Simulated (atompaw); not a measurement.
Ga (Z = 31) PAW (atompaw): all-electron and pseudo phase curves

gallium, PAW, made with atompaw 4.2.0.5 (PBEsol, scalar-relativistic). Core [Ar] 3d10, reference 4s1.5 4p1.5. Waves: 4s (bound): rc 2.45 bohr; 4s channel at -0.4 Ry: rc 2.45 bohr; 4p (bound): rc 2.45 bohr; 4p channel at 2.15 Ry: rc 2.45 bohr. Local part: bessel scheme, radius 2.00 bohr. Core correction: smooth core density matched at 1.65 bohr. Augmentation charge: sinc compensation charge, radius 1.80 bohr; PAW radius 2.45 bohr; waves and projectors: custom rrkj gramschmidtortho.

The phase is arctan(r·u′/u) with u = r·R(r), unwrapped; energies in Ry, scanned from -3 to 5 Ry. A pole is an energy at which the radial function vanishes at the test radius. The pseudo phase is shifted by a multiple of π to meet the all-electron one at the reference energy, and phase errors are pseudo minus all-electron; the curves can meet again beyond the range given. Levels narrower than the energy grid can be missing from the lists of poles.

```tsv
channel	radius (bohr)	reference energy (Ry)	poles, all-electron	poles, pseudo	unbroken range about the reference energy with phases within 0.05 rad	phase error 1 Ry above the reference energy (rad)
s	2.47	-0.70	0.67	0.67	below 2.9	-0.000
p	2.47	-0.22	1.83	1.83	below 4.6	-0.000
```

Phases in the s channel:

| E (Ry) | all-electron | pseudo |
| --- | --- | --- |
| -3.00 | 1.269 | 1.268 |
| -2.76 | 1.245 | 1.245 |
| -2.52 | 1.216 | 1.215 |
| -2.28 | 1.177 | 1.177 |
| -2.04 | 1.124 | 1.124 |
| -1.80 | 1.047 | 1.047 |
| -1.56 | 0.924 | 0.924 |
| -1.32 | 0.706 | 0.706 |
| -1.08 | 0.280 | 0.280 |
| -0.84 | -0.391 | -0.391 |
| -0.60 | -0.923 | -0.923 |
| -0.36 | -1.201 | -1.201 |
| -0.12 | -1.353 | -1.353 |
| 0.12 | -1.446 | -1.446 |
| 0.36 | -1.510 | -1.510 |
| 0.60 | -1.558 | -1.559 |
| 0.84 | -1.597 | -1.598 |
| 1.08 | -1.630 | -1.631 |
| 1.32 | -1.660 | -1.661 |
| 1.56 | -1.688 | -1.691 |
| 1.80 | -1.717 | -1.721 |
| 2.04 | -1.746 | -1.753 |
| 2.28 | -1.778 | -1.790 |
| 2.52 | -1.815 | -1.834 |
| 2.76 | -1.858 | -1.892 |
| 3.00 | -1.913 | -1.974 |
| 3.24 | -1.984 | -2.104 |
| 3.48 | -2.084 | -2.345 |
| 3.72 | -2.235 | -2.847 |
| 3.96 | -2.475 | -3.610 |
| 4.20 | -2.858 | -4.114 |
| 4.44 | -3.355 | -4.356 |
| 4.68 | -3.781 | -4.489 |
| 4.92 | -4.055 | -4.574 |

Time and hardware: the atompaw run behind this took 11 s on one thread (processor not recorded).
